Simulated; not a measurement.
All-electron atom: Bk4+ in [Hg] 5f7 6p5.5 7p0.5 (fractional occupations, a model configuration).

Calculated with a radial shooting solver on a logarithmic mesh with Libxc functionals: Dirac Kohn-Sham, BLYP, spin-unpolarised, spherical densities, point nucleus; open shells are shared between the two j in proportion to 2j + 1.

Energy parts (eV):
| part | energy |
|---|---|
| total | -876935.05 |
| kinetic | 1112287.90 |
| electron-nucleus | -2294668.80 |
| Hartree | 319836.75 |
| exchange-correlation | -14390.90 |

Orbitals (lengths in bohr, moments of r in powers of bohr; <r^-3> diverges for s and p1/2; r(max) is where P^2 peaks):
orbital      occ.  eigenvalue (eV)    r(max)      <r^2>  <r^-3>
1s1/2           2        -132069.8  0.007332  0.0002239       -
2s1/2           2        -25211.79   0.04463   0.003270       -
2p1/2           2        -24342.15   0.03136   0.002228       -
2p3/2           4        -19338.51   0.04098   0.003388   42910
3s1/2           2        -6506.615    0.1264    0.02122       -
3p1/2           2        -6113.421    0.1167    0.01897       -
3p3/2           4        -4944.321    0.1356    0.02503   10890
3d3/2           4        -4339.199    0.1038    0.01865    1950
3d5/2           6        -4109.845    0.1088    0.02024    1452
4s1/2           2        -1743.968    0.2806    0.09730       -
4p1/2           2        -1564.510    0.2762    0.09647       -
4p3/2           4        -1251.556    0.3123     0.1228    2961
4d3/2           4        -971.4016    0.2992     0.1205   503.1
4d5/2           6        -915.0535    0.3094     0.1286   363.8
4f5/2           6        -546.0459    0.2598     0.1185   92.83
4f7/2           8        -530.7124    0.2642     0.1224   86.24
5s1/2           2        -433.5187    0.5747     0.4037       -
5p1/2           2        -361.1330    0.5883     0.4333       -
5p3/2           4        -282.0840    0.6612     0.5511   744.7
5d3/2           4        -176.8382    0.7040     0.6733   107.7
5d5/2           6        -165.0044    0.7271     0.7214   76.64
6s1/2           2         -99.6766     1.198      1.862       -
6p1/2     1.83333         -77.3840     1.292      2.251       -
6p3/2     3.66667         -63.1782     1.477      2.960   129.5
5f5/2           3         -50.8681    0.8735      1.424   10.82
5f7/2           4         -49.1615    0.8899      1.491   9.843
6d3/2           0         -37.1483     1.849      5.031   12.53
6d5/2           0         -35.7859     1.920      5.393   8.849
7s1/2           0         -34.4432     2.640      8.711       -
7p1/2    0.166667         -28.3602     2.966      11.02       -
7p3/2    0.333333         -25.3334     3.324      13.52   29.42
6f5/2           0         -17.2426     3.397      16.08  0.8006
6f7/2           0         -17.1147     3.440      16.40  0.7654

The highest occupied level is 7p3/2 at -25.333 eV. The configuration is held as typed, so some empty levels lie below it. Summed over all electrons, <r^2> = 50.40 bohr^2, which gives a Langevin (diamagnetic) susceptibility term of -39.9 x 10^-6 cm^3/mol. The density falls to 0.001 e/bohr^3 at r = 3.86 bohr.

Timing: the run behind this took 0.34 s on one thread (processor not recorded).
